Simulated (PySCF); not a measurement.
**Electric field gradients and quadrupole coupling constants**

Species: C₄H₈FNSi.
Geometry (GFN2-xTB, Å), atoms numbered from 1 in this order:
```xyz
15
C4H8FNSi angstrom
N     -2.5550    1.7957    0.9500
C     -2.2668    0.8682    0.3470
C     -1.8743   -0.2842   -0.4222
C     -0.4232   -0.1460   -0.9090
C      0.5708   -0.1865    0.2436
F      0.4955   -1.4466    0.8395
Si     2.3983    0.1069   -0.2801
H     -1.9673   -1.1748    0.2064
H     -2.5563   -0.3834   -1.2714
H     -0.2029   -0.9663   -1.5953
H     -0.2974    0.7968   -1.4444
H      0.2576    0.5155    1.0264
H      2.4742    1.4761   -0.7879
H      2.7108   -0.8635   -1.3291
H      3.2316   -0.0999    0.8989
```

Field gradients from the PBE0/pcSseg-1 density (PySCF, non-relativistic), principal values in atomic units, ordered |Vxx| ≤ |Vyy| ≤ |Vzz|:

```json
{"atom": "N1", "Vxx": "0.4627", "Vyy": "0.5076", "Vzz": "-0.9703"}
```

Task: Find the asymmetry η = (Vxx − Vyy)/Vzz and the couplings χ = eQV/h (234.96 MHz × Q in barn × V in au), with Q(14N) = 0.02044 b.

Result: 
| atom | environment | nucleus | η | χzz (MHz) | χxx (MHz) | χyy (MHz) |
| --- | --- | --- | --- | --- | --- | --- |
| N1 | nitrile nitrogen | 14N | 0.05 | -4.660 | 2.222 | 2.438 |

The tensor is traceless: Vxx + Vyy + Vzz = 0.

Task: What is Vzz at N1 in SI units (1 au = 9.71736 × 10²¹ V/m²)?

Result: -0.9703 au = -9.429 × 10²¹ V/m².

Task: And the gradient at the other heavy atoms, for which no coupling is worked out here?

Result: 
| atom | environment | Vzz (au) | η |
| --- | --- | --- | --- |
| C2 | nitrile carbon | -0.407 | 0.01 |
| C3 | sp3 carbon next to a nitrile | 0.177 | 0.41 |
| C4 | chain CH2 carbon | 0.116 | 0.56 |
| C5 | sp3 C–F carbon | 0.578 | 0.26 |
| F6 | alkyl fluorine | 3.046 | 0.04 |
| Si7 | SiH3 silicon | 0.194 | 0.25 |

Were the hydrogens deuterons (Q(2H) = 0.00286 b), χzz would run from 109 kHz (H13 and H14) to 201 kHz (H10 and H11).

The structure is a single GFN2-xTB conformer in the gas phase; no vibrational or solvent corrections. GFN2-xTB bond lengths can be off by several hundredths of an ångström, more for odd bonds, and the gradients follow them. These gradients aren't converged with respect to the basis.

The PBE0/pcSseg-1 NMR shielding run behind this (15 atoms in its input) needed 38 s of wall time on one thread of Arm Neoverse N1, with a peak memory of 0.75 GiB. The host was shared with other jobs, which can slow a run.
